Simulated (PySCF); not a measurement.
Species: InMe2(PH2), C₂H₈InP.
Bonds: In1–C2, In1–C6, In1–P10. Hydrogens: H3, H4, H5 on C2; H7, H8, H9 on C6; H11, H12 on P10.

The calculation used PySCF 2.14.0, PBE0-D3(BJ)/def2-SVP geometry optimisation, gas phase, def2 core potentials past Kr.

How far are the bound atoms from In1?

3 atoms: C6 2.167 Å, C2 2.169 Å, P10 2.523 Å. The nearest atom not counted as bound is H4, at 2.73 Å (others tie with it).

List the angles at In1.

```
     angle  degrees  distance of the outer atoms (Å)
 C2–In1–C6    124.2                             3.83
C6–In1–P10    118.1                             4.03
C2–In1–P10    117.6                             4.02
```

What is the shape at In1?

Planar: angles 124.2°, 118.1° and 117.6°, sum 359.8°, 0.05 Å off the plane of its three neighbours.

What are the other bond lengths?

C2–H3 and 5 like bonds 1.100 Å; P10–H11, P10–H12 1.429 Å.

What are the rotational constants (commonest isotopes, rigid rotor)?

A = 3987, B = 2134, C = 1429 MHz: an asymmetric top.

Charge 0, singlet. Stationary, but not proved a minimum.

One conformer stands for the species.

Cost: the PBE0-D3(BJ)/def2-SVP geometry optimisation behind this (12 atoms in its input) took 91 s on one thread (processor not recorded).
